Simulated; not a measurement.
Reactions of C3H8AlGaS (`C[C]([GaH2])=C[S][AlH2]`).

Calculated with an electronic-structure code (gas phase, PBE0-D4/def2-TZVP geometries, no zero-point term in ΔE). CCSD(T)/CBS adds triple-zeta CCSD(T) − MP2 to the extrapolated MP2 energy (def2 sets, frozen cores). This one scheme is used for every species, atoms too. Double bonds are as drawn, so ΔE can hold a change between cis and trans. DFT in def2-TZVPP. Open shells (•) are unrestricted, without spin–orbit coupling. Spin–orbit coupling would lower the free atoms: a little for Al, C, S; clearly for Ga. For Br, Ga outer-core shells are correlated without core-valence functions, so the limit isn't a true one: a few kJ/mol of doubt a bond, and 10 to 20 or more in all where bonds break to atoms. Scalar relativity is left out up to krypton. Each species was taken in one conformer, which may not be the lowest.

```
                                                                                       reaction  ωB97M-V (kJ/mol)  MP2/CBS(def2) (kJ/mol)  CCSD/CBS(def2) (kJ/mol)  r2SCAN-D4 (kJ/mol)
                       `C/[C]([GaH2])=C\[S][AlH2]` + CH₃NH₂ → `C[NH][GaH2]` + `C/C=C\[S][AlH2]`               -61                     -58                      -58                 -64
                           `C/[C]([GaH2])=C\[S][AlH2]` + HBr → `[GaH2][Br]` + `C/C=C\[S][AlH2]`              -149                    -140                     -143                -149
              `C/[C]([GaH2])=C\[S][AlH2]` + `[SiH3]CS` → `[SiH3]C[S][GaH2]` + `C/C=C\[S][AlH2]`              -107                    -104                     -102                -111
`C/[C]([GaH2])=C\[S][AlH2]` + `F[SiH2]N[SiH3]` → `F[SiH2][N]([SiH3])[GaH2]` + `C/C=C\[S][AlH2]`               -67                     -67                      -66                 -67
                                `C/[C]([GaH2])=C\[S][AlH2]` + H₂ → `C/C=C\[S][AlH2]` + `[GaH3]`               -27                      -5                      -19                 -20
                          `C/[C]([GaH2])=C\[S][AlH2]` + PH₃ → `[PH2][GaH2]` + `C/C=C\[S][AlH2]`               -54                     -47                      -50                 -58
                          `C/[C]([GaH2])=C\[S][AlH2]` + NH₃ → `[NH2][GaH2]` + `C/C=C\[S][AlH2]`               -60                     -54                      -56                 -60
                                     `C/[C]([GaH2])=C\[S][AlH2]` → Al• + 3 C• + Ga• + 8 H• + S•              4750                    4810                     4671                4773
```

Problem. Give the CCSD(T)/CBS values in the same order. (An estimate is asked.)

Solution. The calculation gave: -58, -139, -102, -66, -12, -48, -54, 4749 kJ/mol.

Largest T1 diagnostic: 0.018, for Al•.

Wall-clock times of runs on species here (2 to 14 atoms): PBE0-D4/def2-TZVPP single point (16 runs), 0.05 to 13 s each on 2 to 4 threads, plus one NVIDIA H100 GPU for 2 of the runs; B97M-V/def2-TZVPP single point (14 runs), 0.15 to 14 s each on 2 to 4 threads, plus one NVIDIA H100 GPU for one of the runs; CCSD(T)/def2-TZVPP single point (16 runs), 0.1 s to 2.9 min each on 2 to 4 threads, plus one NVIDIA H100 GPU for 4 of the runs; PBE0-D4/def2-TZVP vibrational analysis (13 runs), 0.15 to 99 s each on 2 to 4 threads, plus one NVIDIA H100 GPU for 2 of the runs. They ran on various AMD EPYC and Arm Neoverse processors (where recorded). Some hosts and some GPUs were shared, so the times are rough. The program was a development build.
